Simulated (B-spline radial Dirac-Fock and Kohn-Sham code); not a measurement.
Kohn-Sham estimates against Dirac-Fock for the levels of Th²⁷⁺

System: thorium as Th²⁷⁺, [Kr] 4d10 4f14 5s2 5p1.

The density-functional columns are spherical, spin-unpolarised Dirac-Kohn-Sham results without Breit or QED terms: −ε is minus the orbital energy of the initial state and ΔSCF the difference of two total energies. The reference in the last column comes from relaxed Dirac-Fock hole states (ΔSCF) with Breit and QED corrections and a finite nucleus. All numbers are from a radial B-spline solver, in eV; a selection of levels is shown. The Kohn-Sham columns are given as differences from the reference. For the 1s level of heavy atoms much of the gap between ΔSCF and the reference is the Breit and QED part, -681.1 eV here; for other levels the error of the functional can be larger.

| level | LDA −ε − DF | LDA ΔSCF − DF | Dirac-Fock |
| --- | --- | --- | --- |
| K | -82.1 | +676.0 | 110400.5 |
| L1 | -196.4 | -39.7 | 21221.7 |
| L2 | -126.2 | +74.6 | 20439.2 |
| L3 | -162.6 | -1.7 | 17043.9 |
| M1 | -123.8 | -67.4 | 5913.6 |
| M2 | -99.6 | -39.3 | 5560.9 |
| M3 | -100.7 | -47.1 | 4774.1 |
| M4 | -76.8 | -14.4 | 4217.6 |
| M5 | -79.6 | -19.4 | 4058.1 |
| N1 | -73.5 | -42.8 | 2032.4 |
| N2 | -62.2 | -31.4 | 1872.8 |
| N3 | -61.4 | -32.6 | 1664.9 |
| N4 | -47.1 | -18.1 | 1410.6 |
| N5 | -47.1 | -18.7 | 1371.7 |
| N6 | -28.5 | +0.8 | 1037.9 |
| N7 | -29.0 | 0.0 | 1028.1 |
| O1 | -8.4 | +9.3 | 909.9 |
| O2,3 | -11.9 | +4.4 | 809.5 |

Values without a named source are computed, but for edge energies of neutral atoms, which are taken from tables.
